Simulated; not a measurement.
The numbers below are computed, except where a source is named.
Th, configuration [Rn] 6d1 7s2 7d1 (not the ground configuration).

Level of theory: scalar-relativistic Kohn-Sham, PW91, spin-unpolarised, spherical densities, finite nucleus; Fermi nuclear charge, rms radius 5.7848 fm (a radial shooting solver on a logarithmic mesh with Libxc functionals).

Energy parts (eV):
| part | energy |
|---|---|
| total | -719345.98 |
| kinetic | 837544.79 |
| electron-nucleus | -1812758.67 |
| Hartree | 268255.73 |
| exchange-correlation | -12387.82 |

Orbitals (lengths in bohr, moments of r in powers of bohr):
\begin{tabular}{lrrrr}
orbital & occ. & eigenvalue (eV) & <r^2> & <r^4> \\ \hline
1s & 2 & -109922.8 & 0.0002786 & 2.202e-07 \\
2s & 2 & -20390.32 & 0.004174 & 0.00003047 \\
2p & 6 & -17077.77 & 0.003689 & 0.00002714 \\
3s & 2 & -5114.493 & 0.02673 & 0.001077 \\
3p & 6 & -4189.018 & 0.02842 & 0.001264 \\
3d & 10 & -3355.610 & 0.02364 & 0.0009740 \\
4s & 2 & -1289.432 & 0.1242 & 0.02208 \\
4p & 6 & -986.6435 & 0.1442 & 0.03038 \\
4d & 10 & -671.6490 & 0.1581 & 0.03861 \\
4f & 14 & -334.4047 & 0.1610 & 0.04683 \\
5s & 2 & -287.7873 & 0.5435 & 0.4147 \\
5p & 6 & -195.4566 & 0.6907 & 0.6827 \\
5d & 10 & -95.7653 & 0.9789 & 1.453 \\
6s & 2 & -50.6107 & 2.614 & 9.736 \\
6p & 6 & -27.9439 & 3.889 & 22.30 \\
6d & 1 & -6.8787 & 9.423 & 148.2 \\
7s & 2 & -7.4768 & 15.60 & 356.6 \\
7d & 1 & -0.7287 & 141.2 & 29910 \\
\end{tabular}

The highest occupied level is 7d at -0.729 eV. The density falls to 0.001 e/bohr^3 at r = 5.15 bohr.

The run behind this needed 0.19 s of wall time on one thread (processor not recorded).
